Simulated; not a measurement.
Input:

Input:
```yaml
crystal:
  periodic: [false, false, false]
  atoms:
    - {symbol: B, position_ang: [-0.00000000, -0.00000000, -0.19866434]}
    - {symbol: H, position_ang: [0.00000000, 0.00000000, 0.99332168]}
basis:
  gaussian:
    orbitals: aug-cc-pVDZ
magnetization: {spin_polarized: true, initial_magnetization: 2}
correlation: {method: ccsd_t, electrons: outside_noble_gas}
output: {forces: true}
```

Task: What final total energy does it print?

Result: -25.16965 Eh (CCSD(T)/aug-cc-pVDZ). The basis has 32 functions.

This is an excited triplet: at this geometry the singlet lies 1.31 eV lower at CCSD(T)/CBS(aug-cc-pVTZ,aug-cc-pVQZ).
